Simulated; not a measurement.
Am III, configuration [Hg] 5f7 6p5.75 7s0.25 (fractional occupations, a model configuration).

Method: scalar-relativistic Kohn-Sham, r2SCAN, spin-polarised, spherical densities, finite nucleus; open shells are filled with parallel spins first (spin-orbit coupling, left out, can overturn this in heavy ions); meta-GGA in the generalised Kohn-Sham scheme; Fermi nuclear charge, rms radius 5.9048 fm; computed with a radial shooting solver on a logarithmic mesh with Libxc functionals.

Energy parts (hartree):
total: -30369.1333
kinetic: 36163.4861
electron-nucleus: -77242.4653
Hartree: 11210.3980
exchange-correlation: -500.5521

Orbitals (lengths in bohr, moments of r in powers of bohr):
| orbital | occ. | eigenvalue (hartree) | <r> | <r^4> |
|---|---|---|---|---|
| 1s up | 1 | -4613.948 | 0.01301 | 1.651e-07 |
| 1s down | 1 | -4613.947 | 0.01301 | 1.651e-07 |
| 2s up | 1 | -875.2259 | 0.05458 | 0.00002223 |
| 2s down | 1 | -875.2263 | 0.05458 | 0.00002223 |
| 2p up | 3 | -719.1571 | 0.05131 | 0.00002091 |
| 2p down | 3 | -719.1569 | 0.05131 | 0.00002091 |
| 3s up | 1 | -224.2006 | 0.1408 | 0.0007809 |
| 3s down | 1 | -224.1615 | 0.1408 | 0.0007807 |
| 3p up | 3 | -181.0626 | 0.1458 | 0.0009552 |
| 3p down | 3 | -181.0216 | 0.1458 | 0.0009550 |
| 3d up | 5 | -145.2755 | 0.1329 | 0.0007425 |
| 3d down | 5 | -145.2445 | 0.1329 | 0.0007422 |
| 4s up | 1 | -58.85979 | 0.3039 | 0.01549 |
| 4s down | 1 | -58.84100 | 0.3040 | 0.01550 |
| 4p up | 3 | -44.73517 | 0.3284 | 0.02180 |
| 4p down | 3 | -44.72300 | 0.3285 | 0.02181 |
| 4d up | 5 | -31.05960 | 0.3403 | 0.02722 |
| 4d down | 5 | -31.04451 | 0.3404 | 0.02719 |
| 4f up | 7 | -16.83050 | 0.3340 | 0.02991 |
| 4f down | 7 | -16.79804 | 0.3339 | 0.02977 |
| 5s up | 1 | -13.68033 | 0.6296 | 0.2743 |
| 5s down | 1 | -13.56882 | 0.6270 | 0.2696 |
| 5p up | 3 | -9.28610 | 0.7095 | 0.4544 |
| 5p down | 3 | -9.12890 | 0.7058 | 0.4457 |
| 5d up | 5 | -4.76004 | 0.8273 | 0.9124 |
| 5d down | 5 | -4.56260 | 0.8231 | 0.9029 |
| 5f up | 7 | -0.68186 | 1.287 | 8.990 |
| 5f down | 0 | -0.48237 | 1.355 | 13.10 |
| 6s up | 1 | -2.50344 | 1.383 | 6.558 |
| 6s down | 1 | -2.32462 | 1.411 | 7.206 |
| 6p up | 3 | -1.44142 | 1.707 | 15.89 |
| 6p down | 2.75 | -1.31346 | 1.752 | 17.79 |
| 7s up | 0.25 | -0.55291 | 3.410 | 241.0 |
| 7s down | 0 | -0.46778 | 3.561 | 302.9 |

The highest occupied level is 7s up at -15.046 eV. The spin density at the nucleus is 57.7 e/bohr^3 (1s -0.2, 2s -1.0, 3s -30.4, 4s 40.2, 5s -129.3, 6s 108.5, 7s 70.0). The electron density at the nucleus is 8.749e+06 e/bohr^3 (large components only). Summed over all electrons, <r^2> = 57.67 bohr^2, which gives a Langevin (diamagnetic) susceptibility term of -45.7 x 10^-6 cm^3/mol.

The calculation behind this took 0.41 s of wall time on one thread (processor not recorded).
